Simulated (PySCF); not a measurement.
Ligands exchanged one at a time, In OCH3-N(CH3)2. All species are isolated molecules in the gas phase. One relaxed conformer stands for each flexible species; it need not be the lowest. Strings in code marks are SMILES.

Calculation: PBE-D3(BJ)/def2-TZVP // PBE0-D4/def2-SVP in PySCF 2.14.0. All candidates: neutral, multiplicity 1. Excitations are Tamm–Dancoff values on a coarser integration grid. The basis has no diffuse functions, so Rydberg states are missing or too high.

```json
{
  "HOMO–LUMO gap": "2.78 eV",
  "brightest of the four lowest singlets (TDA)": "3.88 eV",
  "HOMO": "-4.39 eV"
}
```

Task: Which member has these values?
(A) `C[O][In]([N](C)C)[N](C)C`
(B) `C[N](C)[In]([N](C)C)[N](C)C`
(C) `C[O][In]([O]C)[O]C`

Result: B, `C[N](C)[In]([N](C)C)[N](C)C`. The others give `C[O][In]([O]C)[O]C`: 3.19 eV, 4.07 eV, -6.07 eV; `C[O][In]([N](C)C)[N](C)C`: 2.57 eV, 4.01 eV, -4.55 eV
